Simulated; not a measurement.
Species: Rg. Configuration: [Rn] 5f14 6d10 7s1 (a chosen configuration; the ground configuration is not known).

Method: Dirac Kohn-Sham, B86b exchange with PBE correlation, spin-unpolarised, spherical densities, finite nucleus; Fermi nuclear charge, rms radius 6.05 fm (estimated from 0.836 A^(1/3) + 0.57 fm); computed with a radial shooting solver on a logarithmic mesh with Libxc functionals.

Energy parts (eV):
| part | energy |
|---|---|
| total | -1257165.14 |
| kinetic | 1775899.39 |
| electron-nucleus | -3464539.55 |
| Hartree | 450331.57 |
| exchange-correlation | -18856.55 |

Orbitals (lengths in bohr, moments of r in powers of bohr; r(max) is where P^2 peaks):
[
 {"orbital": "1s1/2", "occ.": "2", "eigenvalue (eV)": "-186725.0", "<r^4>": "6.626e-08", "<1/r>": "181.6", "r(max)": "0.005412", "small-component weight": "2.01e-01"},
 {"orbital": "2s1/2", "occ.": "2", "eigenvalue (eV)": "-37757.30", "<r^4>": "7.992e-06", "<1/r>": "48.51", "r(max)": "0.03526", "small-component weight": "4.95e-02"},
 {"orbital": "2p1/2", "occ.": "2", "eigenvalue (eV)": "-36796.57", "<r^4>": "4.173e-06", "<1/r>": "49.16", "r(max)": "0.02311", "small-component weight": "5.02e-02"},
 {"orbital": "2p3/2", "occ.": "4", "eigenvalue (eV)": "-26496.16", "<r^4>": "0.00001222", "<1/r>": "28.44", "r(max)": "0.03495", "small-component weight": "3.81e-02"},
 {"orbital": "3s1/2", "occ.": "2", "eigenvalue (eV)": "-10080.26", "<r^4>": "0.0002878", "<1/r>": "17.03", "r(max)": "0.1014", "small-component weight": "1.74e-02"},
 {"orbital": "3p1/2", "occ.": "2", "eigenvalue (eV)": "-9604.555", "<r^4>": "0.0002320", "<1/r>": "17.09", "r(max)": "0.09223", "small-component weight": "1.75e-02"},
 {"orbital": "3p3/2", "occ.": "4", "eigenvalue (eV)": "-7120.528", "<r^4>": "0.0005027", "<1/r>": "11.58", "r(max)": "0.1152", "small-component weight": "1.39e-02"},
 {"orbital": "3d3/2", "occ.": "4", "eigenvalue (eV)": "-6367.593", "<r^4>": "0.0003029", "<1/r>": "11.48", "r(max)": "0.08712", "small-component weight": "1.38e-02"},
 {"orbital": "3d5/2", "occ.": "6", "eigenvalue (eV)": "-5938.101", "<r^4>": "0.0003688", "<1/r>": "10.64", "r(max)": "0.09275", "small-component weight": "1.30e-02"},
 {"orbital": "4s1/2", "occ.": "2", "eigenvalue (eV)": "-2855.771", "<r^4>": "0.005419", "<1/r>": "7.246", "r(max)": "0.2246", "small-component weight": "6.76e-03"},
 {"orbital": "4p1/2", "occ.": "2", "eigenvalue (eV)": "-2622.428", "<r^4>": "0.005219", "<1/r>": "7.176", "r(max)": "0.2188", "small-component weight": "6.69e-03"},
 {"orbital": "4p3/2", "occ.": "4", "eigenvalue (eV)": "-1917.843", "<r^4>": "0.01015", "<1/r>": "5.303", "r(max)": "0.2608", "small-component weight": "5.31e-03"},
 {"orbital": "4d3/2", "occ.": "4", "eigenvalue (eV)": "-1552.896", "<r^4>": "0.009651", "<1/r>": "5.135", "r(max)": "0.2469", "small-component weight": "5.07e-03"},
 {"orbital": "4d5/2", "occ.": "6", "eigenvalue (eV)": "-1437.938", "<r^4>": "0.01134", "<1/r>": "4.837", "r(max)": "0.2577", "small-component weight": "4.79e-03"},
 {"orbital": "4f5/2", "occ.": "6", "eigenvalue (eV)": "-958.7384", "<r^4>": "0.009365", "<1/r>": "4.622", "r(max)": "0.2110", "small-component weight": "4.43e-03"},
 {"orbital": "4f7/2", "occ.": "8", "eigenvalue (eV)": "-925.0655", "<r^4>": "0.01009", "<1/r>": "4.511", "r(max)": "0.2156", "small-component weight": "4.31e-03"},
 {"orbital": "5s1/2", "occ.": "2", "eigenvalue (eV)": "-726.9996", "<r^4>": "0.07947", "<1/r>": "3.340", "r(max)": "0.4483", "small-component weight": "2.54e-03"},
 {"orbital": "5p1/2", "occ.": "2", "eigenvalue (eV)": "-623.1529", "<r^4>": "0.08697", "<1/r>": "3.240", "r(max)": "0.4525", "small-component weight": "2.43e-03"},
 {"orbital": "5p3/2", "occ.": "4", "eigenvalue (eV)": "-423.4443", "<r^4>": "0.1686", "<1/r>": "2.514", "r(max)": "0.5320", "small-component weight": "1.87e-03"},
 {"orbital": "5d3/2", "occ.": "4", "eigenvalue (eV)": "-271.6989", "<r^4>": "0.2264", "<1/r>": "2.309", "r(max)": "0.5508", "small-component weight": "1.63e-03"},
 {"orbital": "5d5/2", "occ.": "6", "eigenvalue (eV)": "-243.2607", "<r^4>": "0.2689", "<1/r>": "2.186", "r(max)": "0.5734", "small-component weight": "1.52e-03"},
 {"orbital": "5f5/2", "occ.": "6", "eigenvalue (eV)": "-65.5409", "<r^4>": "0.6317", "<1/r>": "1.801", "r(max)": "0.6211", "small-component weight": "1.08e-03"},
 {"orbital": "5f7/2", "occ.": "8", "eigenvalue (eV)": "-59.7183", "<r^4>": "0.7018", "<1/r>": "1.754", "r(max)": "0.6338", "small-component weight": "1.04e-03"},
 {"orbital": "6s1/2", "occ.": "2", "eigenvalue (eV)": "-124.7435", "<r^4>": "1.452", "<1/r>": "1.470", "r(max)": "0.8944", "small-component weight": "7.35e-04"},
 {"orbital": "6p1/2", "occ.": "2", "eigenvalue (eV)": "-88.0790", "<r^4>": "1.982", "<1/r>": "1.356", "r(max)": "0.9411", "small-component weight": "6.40e-04"},
 {"orbital": "6p3/2", "occ.": "4", "eigenvalue (eV)": "-48.1696", "<r^4>": "4.800", "<1/r>": "1.037", "r(max)": "1.139", "small-component weight": "4.21e-04"},
 {"orbital": "6d3/2", "occ.": "4", "eigenvalue (eV)": "-8.1818", "<r^4>": "24.89", "<1/r>": "0.7433", "r(max)": "1.396", "small-component weight": "2.18e-04"},
 {"orbital": "6d5/2", "occ.": "6", "eigenvalue (eV)": "-5.4602", "<r^4>": "40.56", "<1/r>": "0.6743", "r(max)": "1.492", "small-component weight": "1.80e-04"},
 {"orbital": "7s1/2", "occ.": "1", "eigenvalue (eV)": "-8.4098", "<r^4>": "92.30", "<1/r>": "0.4981", "r(max)": "2.161", "small-component weight": "9.51e-05"}
]

The highest occupied level is 6d5/2 at -5.460 eV. The electron density at the nucleus is 3.2e+07 e/bohr^3. Summed over all electrons, <r^2> = 78.84 bohr^2, which gives a Langevin (diamagnetic) susceptibility term of -62.4 x 10^-6 cm^3/mol.

Cost: the run behind this needed 0.28 s (wall time) on one thread (processor not recorded).
